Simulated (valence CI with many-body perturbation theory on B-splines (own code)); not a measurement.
## E1 transitions of Cn¹⁰⁶⁺

Level of theory: valence CI with perturbative core correlation (CI+MBPT): four valence electrons over a frozen Dirac-Fock core [He], a basis of 11 s, 11 p, 9 d, 7 f, 5 g, 2 h, 1 i functions for each j, with the one-electron correlation potential Σ1 (screened to all orders), the two-electron term Σ2, the three-electron term Σ3, Breit, model QED; selected single and double excitations, second order for the rest (own B-spline code, finite nucleus).

The last digits are not significant, and no measured levels were compared; by estimate large intervals hold to a few tenths of a per cent, small ones and those within an open d or f shell to about a per cent. Among the levels kept, up to 270 cm⁻¹ of a level comes from second order outside the variational space, and about a tenth of that is noise between levels of different J, which matters for small intervals. The start configuration was taken from a lighter ion of the sequence.

Lines 101 to 150 of 206 in falling wavelength, among levels below 39280 eV, chosen from the strongest by gf and those to the six lowest levels. Wavelengths and rates use the calculated energies. Electric multipoles are in the length gauge, E1 and E2 with the static RPA response of the core. Weak lines are less certain than strong ones. Lines between different terms over intervals too small for the method are left out, as are lines whose strength nearly cancels. The highest levels of a list are the least certain.

Levels are named by their leading jj configuration (3d3/2^4 stands for four electrons in 3d with j = 3/2), which in mixed levels can hold well under half, so a name can repeat and another be missing. Letters in brackets count levels of one name in rising energy.

| λ vac (nm) | Upper | Lower | A (s⁻¹) | log gf | Branch % |
| --- | --- | --- | --- | --- | --- |
| 0.1562 | (2s^2 2p1/2 3s) J=1 | (2s^2 2p3/2^2) J=2 | 1.65e+09 | -5.74 | 0.0 |
| 0.1538 | (2s 2p1/2^2 3s) J=1 | (2s 2p1/2 2p3/2^2) J=2 [a] | 2.25e+09 | -5.62 | 0.0 |
| 0.1440 | (2s 2p1/2^2 3p1/2) J=1 | (2s^2 2p3/2^2) J=2 | 2.10e+08 | -6.71 | 0.0 |
| 0.1164 | (2s^2 2p3/2^2) J=2 | (2s 2p1/2^2 2p3/2) J=1 | 6.53e+12 | -2.18 | 26.2 |
| 0.1163 | (2s 2p1/2^2 3p3/2) J=1 | (2p1/2^2 2p3/2^2) J=0 | 3.42e+10 | -4.68 | 0.0 |
| 0.1160 | (2s 2p3/2^3) J=2 | (2p1/2^2 2p3/2^2) J=2 | 6.68e+12 | -2.17 | 0.7 |
| 0.1155 | (2s 2p3/2^3) J=1 | (2p1/2^2 2p3/2^2) J=0 | 4.40e+12 | -2.58 | 0.2 |
| 0.1151 | (2s^2 2p3/2^2) J=0 | (2s 2p1/2^2 2p3/2) J=1 | 1.38e+13 | -2.56 | 53.8 |
| 0.1150 | (2s 2p1/2^2 3p3/2) J=1 | (2p1/2^2 2p3/2^2) J=2 | 1.28e+11 | -4.12 | 0.0 |
| 0.1146 | (2s^2 2p1/2 3p3/2) J=2 | (2s 2p1/2 2p3/2^2) J=1 [b] | 1.88e+10 | -4.73 | 0.0 |
| 0.1146 | (2s^2 2p1/2 3p3/2) J=2 | (2s 2p1/2 2p3/2^2) J=1 [a] | 7.34e+09 | -5.14 | 0.0 |
| 0.1146 | (2s^2 2p3/2^2) J=2 | (2s 2p1/2^2 2p3/2) J=2 | 6.84e+12 | -2.17 | 27.4 |
| 0.1146 | (2s^2 2p1/2 3p3/2) J=1 | (2s 2p1/2 2p3/2^2) J=1 [b] | 1.48e+10 | -5.06 | 0.0 |
| 0.1145 | (2s^2 2p1/2 3p3/2) J=1 | (2s 2p1/2 2p3/2^2) J=1 [a] | 7.45e+09 | -5.36 | 0.0 |
| 0.1145 | (2s^2 2p1/2 3p3/2) J=2 | (2s 2p1/2 2p3/2^2) J=2 [b] | 1.68e+10 | -4.78 | 0.0 |
| 0.1142 | (2s 2p3/2^3) J=1 | (2p1/2^2 2p3/2^2) J=2 | 1.17e+13 | -2.16 | 0.5 |
| 0.1142 | (2s^2 2p1/2 3p3/2) J=1 | (2s 2p1/2 2p3/2^2) J=0 | 1.60e+10 | -5.03 | 0.0 |
| 0.1125 | (2s^2 2p1/2 3p3/2) J=2 | (2s 2p1/2 2p3/2^2) J=3 | 7.54e+10 | -4.15 | 0.0 |
| 0.1122 | (2s^2 2p1/2 3p3/2) J=2 | (2s 2p1/2 2p3/2^2) J=2 [a] | 4.11e+09 | -5.41 | 0.0 |
| 0.1121 | (2s^2 2p1/2 3p3/2) J=1 | (2s 2p1/2 2p3/2^2) J=2 [a] | 8.38e+10 | -4.32 | 0.0 |
| 0.1083 | (2s 2p1/2^2 3d3/2) J=2 | (2s 2p1/2 2p3/2^2) J=1 [b] | 3.19e+09 | -5.55 | 0.0 |
| 0.1083 | (2s 2p1/2^2 3d3/2) J=1 | (2s 2p1/2 2p3/2^2) J=1 [a] | 6.22e+09 | -5.48 | 0.0 |
| 0.1074 | (2s^2 2p1/2 3d3/2) J=2 | (2s^2 2p3/2^2) J=2 | 7.54e+09 | -5.19 | 0.0 |
| 0.1071 | (2s^2 2p1/2 3d3/2) J=1 | (2s^2 2p3/2^2) J=2 | 3.80e+07 | -7.71 | 0.0 |
| 0.1061 | (2s 2p1/2^2 3d3/2) J=2 | (2s 2p1/2 2p3/2^2) J=2 [a] | 1.21e+10 | -4.99 | 0.0 |
| 0.1056 | (2s 2p1/2 2p3/2^2) J=2 [a] | (2s^2 2p1/2 2p3/2) J=2 | 6.24e+12 | -2.28 | 2.0 |
| 0.1055 | (2s 2p1/2 2p3/2^2) J=2 [a] | (2s^2 2p1/2 2p3/2) J=1 | 3.01e+14 | -0.60 | 94.8 |
| 0.1053 | (2s 2p1/2 2p3/2^2) J=3 | (2s^2 2p1/2 2p3/2) J=2 | 2.97e+14 | -0.46 | 99.2 |
| 0.1047 | (2p1/2^2 2p3/2^2) J=2 | (2s 2p1/2^2 2p3/2) J=1 | 9.00e+14 | -0.13 | 48.9 |
| 0.1044 | (2s 2p3/2^3) J=2 | (2s^2 2p3/2^2) J=2 | 9.23e+14 | -0.12 | 97.4 |
| 0.1043 | (2p1/2 2p3/2^3) J=1 | (2s 2p1/2 2p3/2^2) J=1 [b] | 5.48e+14 | -0.57 | 19.3 |
| 0.1043 | (2p1/2 2p3/2^3) J=1 | (2s 2p1/2 2p3/2^2) J=1 [a] | 1.15e+15 | -0.25 | 40.7 |
| 0.1043 | (2p1/2 2p3/2^3) J=1 | (2s 2p1/2 2p3/2^2) J=2 [b] | 2.61e+14 | -0.89 | 9.2 |
| 0.1042 | (2p1/2 2p3/2^3) J=2 | (2s 2p1/2 2p3/2^2) J=1 [b] | 2.67e+14 | -0.66 | 9.5 |
| 0.1042 | (2p1/2 2p3/2^3) J=2 | (2s 2p1/2 2p3/2^2) J=1 [a] | 3.65e+14 | -0.53 | 13.0 |
| 0.1042 | (2p1/2 2p3/2^3) J=2 | (2s 2p1/2 2p3/2^2) J=2 [b] | 1.70e+15 | 0.14 | 60.6 |
| 0.1040 | (2p1/2 2p3/2^3) J=1 | (2s 2p1/2 2p3/2^2) J=0 | 3.07e+14 | -0.83 | 10.8 |
| 0.1040 | (2s 2p3/2^3) J=1 | (2s^2 2p3/2^2) J=0 | 6.08e+14 | -0.53 | 27.0 |
| 0.1039 | (2s 2p1/2^2 2p3/2) J=1 | (2s^2 2p1/2^2) J=0 | 1.25e+15 | -0.22 | 100.0 |
| 0.1038 | (2s 2p1/2 2p3/2^2) J=0 | (2s^2 2p1/2 2p3/2) J=1 | 9.56e+14 | -0.81 | 99.4 |
| 0.1037 | (2s 2p1/2^2 3p3/2) J=2 | (2s^2 2p3/2^2) J=2 | 4.05e+09 | -5.49 | 0.0 |
| 0.1036 | (2p1/2^2 2p3/2^2) J=0 | (2s 2p1/2^2 2p3/2) J=1 | 1.90e+15 | -0.51 | 100.0 |
| 0.1036 | (2s 2p1/2 2p3/2^2) J=2 [b] | (2s^2 2p1/2 2p3/2) J=2 | 1.73e+15 | 0.14 | 91.8 |
| 0.1035 | (2s 2p1/2^2 3p3/2) J=1 | (2s^2 2p3/2^2) J=2 | 1.58e+09 | -6.12 | 0.0 |
| 0.1035 | (2s 2p1/2 2p3/2^2) J=1 [a] | (2s^2 2p1/2 2p3/2) J=2 | 7.80e+13 | -1.42 | 4.3 |
| 0.1035 | (2s 2p1/2 2p3/2^2) J=1 [b] | (2s^2 2p1/2 2p3/2) J=2 | 1.06e+15 | -0.29 | 99.4 |
| 0.1035 | (2s 2p1/2 2p3/2^2) J=2 [b] | (2s^2 2p1/2 2p3/2) J=1 | 1.51e+14 | -0.92 | 8.0 |
| 0.1035 | (2s 2p1/2 2p3/2^2) J=1 [a] | (2s^2 2p1/2 2p3/2) J=1 | 1.74e+15 | -0.08 | 95.1 |
| 0.1034 | (2s 2p1/2 2p3/2^2) J=1 [b] | (2s^2 2p1/2 2p3/2) J=1 | 1.29e+11 | -4.21 | 0.0 |
| 0.1032 | (2p1/2^2 2p3/2^2) J=2 | (2s 2p1/2^2 2p3/2) J=2 | 9.41e+14 | -0.12 | 51.1 |

The run behind this took 3 min on one thread of Arm Neoverse V1. The host was shared with other jobs.
